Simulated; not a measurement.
Consider the redistribution: `[AlH2][Cl]` + `CC(O)O[SiH3]` → `CC(O)[O][AlH2]` + `[SiH3]Cl`.

Isolated molecules relaxed with PBE0-D4/def2-TZVP; ΔE leaves out vibrations. CCSD(T)/CBS adds triple-zeta CCSD(T) − MP2 to the extrapolated MP2 energy (def2 sets, frozen cores). This one scheme is used for every species. Functionals use def2-TZVPP. B3LYP here is the variant with VWN-RPA as its local correlation; programs differ in this. Each species was taken in one conformer, which may not be the lowest.

| level | ΔE (kcal/mol) | difference from CCSD(T)/CBS |
| --- | --- | --- |
| r2SCAN-D4 | 3.8 | -0.5 |
| PBE0-D4 | 3.8 | -0.5 |
| B3LYP-D4 | 3.9 | -0.4 |
| ωB97X-V | 3.9 | -0.4 |
| ωB97M-V | 3.8 | -0.5 |
| B2PLYP | 3.8 | -0.5 |
| r2SCAN | 3.7 | -0.6 |
| PBE0 | 3.6 | -0.7 |
| B3LYP | 3.7 | -0.6 |
| HF/def2-TZVPP | 6.4 | 2.1 |
| MP2/def2-TZVPP | 3.9 | -0.4 |
| SCS-MP2/def2-TZVPP | 4.1 | -0.2 |
| CCSD/def2-TZVPP | 4.5 | 0.2 |
| CCSD(T)/def2-TZVPP | 4.2 | -0.1 |
| HF/def2-QZVPP | 6.4 | 2.1 |
| MP2/CBS(def2) | 4.1 | -0.2 |
| CCSD(T)/CBS | 4.3 | 0 |

Largest T1 diagnostic among the species: 0.012.

From PBE to PBE0 (25 % exact exchange), in def2-TZVPP and without D4, ΔE moves by +0.9 kcal/mol. In def2-TZVPP, CCSD(T) changes the Hartree–Fock value by −2.3 kcal/mol (the triples alone add −0.3 kcal/mol) and MP2 changes it by −2.5 kcal/mol.

CCSD(T)/CBS has its own doubt, a few kJ/mol and more with outer-core shells, so smaller differences from it don't rank the levels.

Wall times of runs on species here (4 to 13 atoms): PBE0-D4/def2-TZVPP single point (4 runs), 0.5 to 3.9 s each; r2SCAN-D4/def2-TZVPP single point (4 runs), 1.2 to 6 s each; CCSD(T)/def2-QZVPP single point (2 runs), 4.3 to 24 s each; CCSD(T)/def2-TZVPP single point (4 runs), 0.85 s to 3.7 min each. They ran on 2 to 4 threads of various AMD EPYC and Arm Neoverse processors (where recorded). Some hosts were shared, so the times are rough. The program was a development build.
